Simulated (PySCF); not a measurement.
CCl₃, charge +1, singlet, at a GFN2-xTB geometry (a state made from the parent by changing its charge). Base run: DF-HF/aug-cc-pVDZ in PySCF.

The PySCF input:
```python
from pyscf import gto, scf

mol = gto.Mole()
mol.atom = '''
    Cl   -1.081069   -1.259579    0.051182
    C     0.000502    0.000652    0.025198
    Cl    1.631838   -0.306943   -0.027559
    Cl   -0.550947    1.566291   -0.032517
'''
mol.basis = 'aug-cc-pvdz'
mol.charge = 1
mol.spin = 0
mol.verbose = 4
mol.build()

mf = scf.RHF(mol)
mf = mf.density_fit(auxbasis='def2-universal-jkfit')
mf.kernel()
```

The base run was repeated with changes; each row names its change, and settings that it needs were set with it.

```
change                                                                            ΔE vs base (µEh)  SCF cycles
--------------------------------------------------------------------------------  ----------------  ----------
base                                                                                           0.0          10
init_guess = atom                                                                              0.0          10
diis = off; damp = 0.6 (with mf.diis_start_cycle = 200; with mf.max_cycle = 150)               0.0          37
diis_space = 20                                                                                0.0          10
conv_tol_grad = 1e-7                                                                           0.0          12
diis_space = 2                                                                                 0.0          15
init_guess = sap                                                                               0.0          11
diis_space = 4                                                                                 0.0          11
diis = off; damp = 0.3 (with mf.diis_start_cycle = 200; with mf.max_cycle = 150)               0.0          21
conv_tol = 1e-4                                                                                0.8           6
init_guess = huckel                                                                            0.0          10
init_guess = mod_huckel                                                                        0.0          10
init_guess = 1e                                                                                0.0          12
```
